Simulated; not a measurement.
Species: O II. Configuration: [He] 2s2 2p3. Calculated with a radial shooting solver on a logarithmic mesh with Libxc functionals: scalar-relativistic Kohn-Sham, PBE, spin-polarised, spherical densities, finite nucleus; open shells are filled with parallel spins first; Fermi nuclear charge, rms radius 2.6991 fm.

Normalised radial functions P(r) = r R(r), r in bohr:

```
   r/bohr * 2s up, o 2p up (the largest magnitude, 1, reaches the edge; | marks zero, & curves that meet)
 0.009513                             o  *
  0.01056                             o  *
  0.01171                             o  *
    0.013                             o  *
  0.01442                             o   *
    0.016                             o   *
  0.01775                             o   *
   0.0197                             o    *
  0.02186                             o    *
  0.02426                             o     *
  0.02691                             o     *
  0.02986                             o      *
  0.03314                             o      *
  0.03677                             |o      *
   0.0408                             |o      *
  0.04527                             |o       *
  0.05023                             |o        *
  0.05574                             |o        *
  0.06185                             |o         *
  0.06862                             | o        *
  0.07614                             | o         *
  0.08449                             | o         *
  0.09375                             |  o        *
    0.104                             |  o        *
   0.1154                             |   o       *
   0.1281                             |    o      *
   0.1421                             |    o     *
   0.1577                             |     o   *
   0.1764                             |      o *
   0.1957                             |      * o
   0.2172                             |     *   o
    0.241                             |  *       o
   0.2674                             |*           o
   0.2967                           * |             o
   0.3292                        *    |               o
   0.3653                     *       |                o
   0.4053                 *           |                  o
   0.4497              *              |                   o
    0.499           *                 |                     o
   0.5537        *                    |                      o
   0.6144      *                      |                       o
   0.6817    *                        |                        o
   0.7564  *                          |                        o
   0.8394  *                          |                        o
   0.9314  *                          |                       o
    1.033   *                         |                      o
    1.147     *                       |                     o
    1.272       *                     |                   o
    1.412          *                  |                 o
    1.567             *               |               o
    1.738                *            |             o
    1.929                   *         |          o
     2.14                     *       |        o
    2.375                       *     |      o
    2.635                         *   |    o
    2.924                          *  |   o
    3.244                           * |  o
      3.6                            *| o
    3.994                             *o
    4.432                             *o
```

2s up: eigenvalue -41.573 eV, 1 radial node at r = 0.276 bohr, <r> = 1.07 bohr, 90 % of the charge inside 1.70 bohr. 2p up: eigenvalue -26.362 eV, 0 radial nodes, <r> = 1.09 bohr, 90 % of the charge inside 1.84 bohr.

Cost: the run behind this took 0.12 s of wall time on one thread of Arm Neoverse N1. The host was shared with other jobs.
